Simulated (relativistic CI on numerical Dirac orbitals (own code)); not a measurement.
# What each ingredient does to the levels of Lr XLV

Base calculation: Dirac-Coulomb-Breit CI, separate exchange-only KLI orbitals for each configuration, a model potential for QED, unscaled Slater integrals.

CI space (outside the closed core [Ar] 3d10): 4s²4p⁶4d¹⁰4f¹³, 4s²4p⁶4d⁹4f¹⁴, 4s²4p⁶4d¹⁰4f¹²5s, 4s²4p⁶4d¹⁰4f¹¹5s², 4s²4p⁶4d¹⁰4f¹²5p, 4s²4p⁵4d¹⁰4f¹⁴, 4s²4p⁶4d¹⁰4f¹¹5s5p, 4s²4p⁶4d¹⁰4f¹²5d, 4s²4p⁶4d⁹4f¹³5s, 4s²4p⁶4d¹⁰4f¹¹5p², 4s²4p⁶4d¹⁰4f¹¹5s5d, 4s²4p⁶4d⁹4f¹²5s², 4s4p⁶4d¹⁰4f¹⁴, 4s²4p⁶4d⁸4f¹⁴5s, 4s²4p⁶4d¹⁰4f¹²5f, 4s²4p⁶4d¹⁰4f¹¹5p5d, 4s²4p⁶4d⁹4f¹²5s5p, 4s²4p⁶4d⁹4f¹³5p, 4s²4p⁶4d¹⁰4f¹²6s, 4s²4p⁶4d⁸4f¹⁴5p, 4s²4p⁶4d¹⁰4f¹²5g, 4s²4p⁶4d¹⁰4f¹¹5d², 4s²4p⁶4d⁹4f¹²5p², 4s²4p⁶4d⁸4f¹³5s², 4s²4p⁶4d¹⁰4f¹²6p, 4s²4p⁶4d⁹4f¹³5d, 4s²4p⁵4d¹⁰4f¹²5s², 4s²4p⁶4d⁸4f¹⁴5d, 4s²4p⁶4d¹⁰4f¹²6d, 4s²4p⁵4d¹⁰4f¹³5s, 4s²4p⁵4d⁹4f¹⁴5s, 4s²4p⁶4d¹⁰4f¹²7s, 4s²4p⁶4d⁹4f¹³6s, 4p⁶4d¹⁰4f¹⁴5s. Levels of other configurations are missing.

The lowest level and the first level of each name with at least 55 % of one term (blank where a level has no safe partner in the second run):

| Level | Base (cm⁻¹) | Shift (cm⁻¹) |
| --- | --- | --- |
| 4s²4p⁶4d¹⁰4f¹³ ²F°7/2 | 0 | 0 |
| 4s²4p⁶4d¹⁰4f¹³ ²F°5/2 | 187980 | 0 |
| 4s²4p⁶4d¹⁰4f¹²5s ⁴H13/2 | 2555401 | +12505 |
| 4s²4p⁶4d¹⁰4f¹²5s ²H11/2 | 2570827 | +12505 |
| 4s²4p⁶4d¹⁰4f¹²5s ⁴F9/2 | 2572736 | +12505 |
| 4s²4p⁶4d¹⁰4f¹²5s ⁴H9/2 | 2743460 | +12505 |
| 4s²4p⁶4d¹⁰4f¹²5s ⁴H11/2 | 2743573 | +12505 |
| 4s²4p⁶4d¹⁰4f¹²5s ⁴F7/2 | 2758792 | +12506 |
| 4s²4p⁶4d¹⁰4f¹²5s ⁴F5/2 | 2769280 | +12506 |
| 4s²4p⁶4d¹⁰4f¹²5s ⁴P5/2 | 2817111 | +12506 |
| 4s²4p⁶4d¹⁰4f¹²5s ²I13/2 | 2831452 | +12505 |
| 4s²4p⁶4d¹⁰4f¹²5s ²I11/2 | 2832510 | +12506 |
| 4s²4p⁶4d¹⁰4f¹²5s ⁴P3/2 | 2850531 | +12507 |
| 4s²4p⁶4d¹⁰4f¹²5s ²P1/2 | 2861457 | +12507 |

At this charge energies of transitions that change n are usually good to better than 1 %, and those within a shell (Δn = 0) to a few per cent.

One thing was changed in a second run, which moved the levels as shown. Which?
A. Breit term removed
B. only the first 3 configurations
C. P86 correlation estimate
D. configuration mixing switched off
E. QED terms removed

C. P86 correlation estimate. A correlation estimate moves all levels of a configuration together before mixing; mixed levels move by a weighted share.

LS names give the leading component of a level, which can be under half, so a name can repeat, a term be missing and a line seem to break the LS rules.

Run times: two timed runs behind this needed 15 s of wall time each, on one thread (processor not recorded).
